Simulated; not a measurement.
The same group exchange along the group O, S, Se, Te.

Program: an electronic-structure code. Geometries: PBE0-D4/def2-TZVP. ΔE: electronic, gas phase. CCSD(T)/CBS adds triple-zeta CCSD(T) − MP2 to the extrapolated MP2 energy (def2 sets, frozen cores). This one scheme is used for every species. DFT in def2-TZVPP. Elements past krypton have def2 core potentials. For Se, Te outer-core shells are correlated without core-valence functions, which leaves a few kJ/mol of doubt a bond. Scalar relativity is left out up to krypton. One conformer a species, not always the lowest.

```tsv
reaction	CCSD(T)/CBS(def2) (eV)
`CNCO` + `NBF` → `NB(O)F` + `CNC`	-1.77
`CNCS` + `NBF` → `NB(F)S` + `CNC`	-1.05
`CNC[SeH]` + `NBF` → `NB(F)[SeH]` + `CNC`	-0.93
`CNC[TeH]` + `NBF` → `NB(F)[TeH]` + `CNC`	?
```

Problem. Fill in the missing values. (Best estimate.)

Solution. The program gave: `CNC[TeH]` + `NBF` → `NB(F)[TeH]` + `CNC`: -0.70 eV.

Largest T1 diagnostic: 0.012, for `NBF`.

Wall times of runs on species here: PBE0-D4/def2-TZVP vibrational analysis (8 runs), 11 s to 2.5 min each. They ran on 2 to 4 threads of various AMD EPYC and Arm Neoverse processors (where recorded). Some shared hosts; development build.
